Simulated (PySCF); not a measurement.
**Correlation energy of Hg (mercury, neutral)**

[Xe] 4f14 5d10 6s1 6p1, high-spin 3P determinant (an excited configuration). Calculation: PySCF 2.14, in def2-TZVPPD with the def2 core potential (60 electrons); scalar relativity through the core potential. Frozen: 5s2 5p6; 12 electrons correlated.

| level | correlation energy (mhartree) |
| --- | --- |
| CCSD | -351.75 |
| (T) | -11.87 |
| CCSD(T) | -363.62 |

Diagnostics: T1 = 0.012, D1 = 0.0469, largest double amplitude 0.031.

Spin-orbit coupling, absent here, splits the open shell strongly.

Cost of the coupled-cluster step: roughly 12 core-seconds, for 12 correlated electrons.
